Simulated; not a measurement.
Valence configurations of Ds (all share [Rn]). All-electron calculation, scalar-relativistic Kohn-Sham, r2SCAN, spin-unpolarised, spherical densities, finite nucleus; meta-GGA in the generalised Kohn-Sham scheme; Fermi nuclear charge, rms radius 6.05 fm (estimated from 0.836 A^(1/3) + 0.57 fm). Program: a radial shooting solver on a logarithmic mesh with Libxc functionals. Energies are relative to 5f14 6d9 7s1; eigenvalues in eV.

| valence | E (eV) | e(5f) | e(6d) | e(7p) | e(7s) |
|---|---|---|---|---|---|
| 5f14 6d9 7s1 | 0.000 | -56.511 | -5.839 | - | -8.085 |
| 5f14 6d8.5 7s1 7p0.5 | 2.897 | -58.707 | -7.576 | -1.308 | -9.384 |
| 5f13 6d10 7s1 | 53.309 | -62.423 | -6.627 | - | -8.191 |
| 5f13.5 6d9 7s1.5 | 25.105 | -60.331 | -6.754 | - | -8.498 |
| 5f13.5 6d9 7s1 7p0.5 | 29.140 | -61.726 | -8.039 | -1.289 | -9.485 |
| 5f13 6d9 7s1 7p1 | 60.544 | -66.925 | -10.170 | -1.893 | -10.765 |
| 5f14 6d8 7s2 | -2.085 | -58.211 | -6.840 | - | -8.777 |
| 5f14 6d8 7s1 7p1 | 6.275 | -60.780 | -9.146 | -1.911 | -10.512 |
| 5f13.5 6d8.5 7s1 7p1 | 32.769 | -63.847 | -9.659 | -1.902 | -10.642 |
| 5f13.5 6d7.5 7s2 7p1 | 31.980 | -65.731 | -10.743 | -2.048 | -11.350 |

A standard periodic table (an extrapolation for this element) lists [Rn] 5f14 6d9 7s1 as the ground configuration; this level of theory puts 5f14 6d8 7s2 lower, by 2.085 eV. The energies are those of spherical spin-averaged densities, not of single terms.

Timing: 10 timed runs behind this took 0.16 to 0.17 s of wall time each (median 0.16 s), on one thread (processor not recorded).
